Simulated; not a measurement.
Stepwise reaction of `CC(=O)[O][SnH2][O]C(C)=O` with hydrogen, as a gas-phase model of exchange steps in deposition or etching. ΔE in kJ/mol.

Computed with an electronic-structure code on PBE0-D4/def2-TZVP structures; ΔE is electronic, products minus reactants. CBS: MP2 limit from def2 TZ/QZ plus the TZ coupled-cluster correction, frozen cores. This one scheme is used for every species. DFT in def2-TZVPP. B3LYP here is the variant with VWN-RPA as its local correlation; programs differ in this. Elements past krypton have def2 core potentials. For Sn outer-core shells are correlated without core-valence functions, which leaves a few kJ/mol of doubt a bond. One conformer a species, not always the lowest. Close contacts that the SMILES don't draw, and that count in the energies: O···Sn 2.29 Å in `CC(=O)[O][SnH2][O]C(C)=O`; Sn···O 2.65 Å in `CC(=O)[O][SnH3]`.

```tsv
step	reaction	PBE-D4	B3LYP-D4	ωB97M-V	CCSD(T)/CBS
1	`CC(=O)[O][SnH2][O]C(C)=O` + H₂ → `CC(=O)[O][SnH3]` + `CC(=O)O`	47.0	41.7	45.3	59.7
2	`CC(=O)[O][SnH3]` + H₂ → `[SnH4]` + `CC(=O)O`	23.1	24.0	21.6	33.5
```

(1) By hand: ΔE of the 2 steps together at CCSD(T)/CBS.

## Answers

(1) (59.7) + (33.5) = 93.2 kJ/mol, or 46.6 kJ/mol a step.

In ΔE each step is lower than the one before. All are uphill at CCSD(T)/CBS. PBE-D4 differs from CCSD(T)/CBS by -12.7 to -10.4 kJ/mol a step. Only this route is followed, and other bonds may react first. Isolated molecules leave out the surface, adducts and barriers. Largest T1 diagnostic: 0.017.

Wall-clock times of runs on species here (2 to 17 atoms): PBE-D4/def2-TZVPP single point (5 runs), 0.1 to 7.5 s each on 2 to 5 threads, plus one NVIDIA H100 GPU for one of the runs; PBE0-D4/def2-TZVP vibrational analysis (4 runs), 0.15 s to 2.5 min each on 2 to 4 threads. They ran on AMD EPYC 7R13 or Arm Neoverse V2 (where recorded). Some hosts and some GPUs were shared with other jobs. The program was a development build.
